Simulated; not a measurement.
Isomers of CH8BFSi2, relaxed with PBE0-D4/def2-TZVP; electronic energies, one conformer each and not always the lowest. Functionals use def2-TZVPP; CBS adds triple-zeta CCSD(T) − MP2 to the MP2 limit of def2-TZVPP and def2-QZVPP.

Order them by energy at frozen-core CCSD(T)/CBS, lowest first. (Best estimate.)
A. `FB([SiH3])C[SiH3]`
B. `C[SiH](F)B[SiH3]`
C. `B[Si](C)(F)[SiH3]`
D. `BC(F)[SiH2][SiH3]`
E. `BC(F)([SiH3])[SiH3]`
F. `B[SiH2][SiH](C)F`
G. `FC([SiH3])B[SiH3]`
H. `BC([SiH3])[SiH2]F`

H (0.0 kcal/mol), A (7.4 kcal/mol), F (13.3 kcal/mol), C (15.5 kcal/mol), B (16.9 kcal/mol), E (63.5 kcal/mol), D (65.2 kcal/mol), G (68.6 kcal/mol).

How do B3LYP, B2PLYP, PBE-D4, ωB97M-V place them (kcal/mol, against `BC([SiH3])[SiH2]F`)? (An estimate is asked.)

The calculation gave: 
```
               isomer  B3LYP  B2PLYP  PBE-D4  ωB97M-V
   `B[SiH2][SiH](C)F`    9.8    12.4     7.9     14.7
`BC(F)([SiH3])[SiH3]`   59.3    61.9    56.4     61.0
  `B[Si](C)(F)[SiH3]`   12.0    14.7    10.0     16.9
  `FB([SiH3])C[SiH3]`    3.3     5.5     1.3      6.6
   `C[SiH](F)B[SiH3]`   13.4    16.0    12.8     18.1
  `BC(F)[SiH2][SiH3]`   59.5    63.3    54.4     63.5
  `FC([SiH3])B[SiH3]`   63.7    67.1    57.7     66.4
```

B3LYP here is the variant with VWN-RPA as its local correlation; programs differ in this.

Wall times of runs on species here (13 atoms): PBE-D4/def2-TZVPP single point (8 runs), 2.2 to 3.7 s each; CCSD(T)/def2-TZVPP single point (8 runs), 75 s to 4.4 min each. They ran on 4 threads of various AMD EPYC, Arm Neoverse and Intel Xeon processors (where recorded). Some hosts were shared, and the program was a development build.
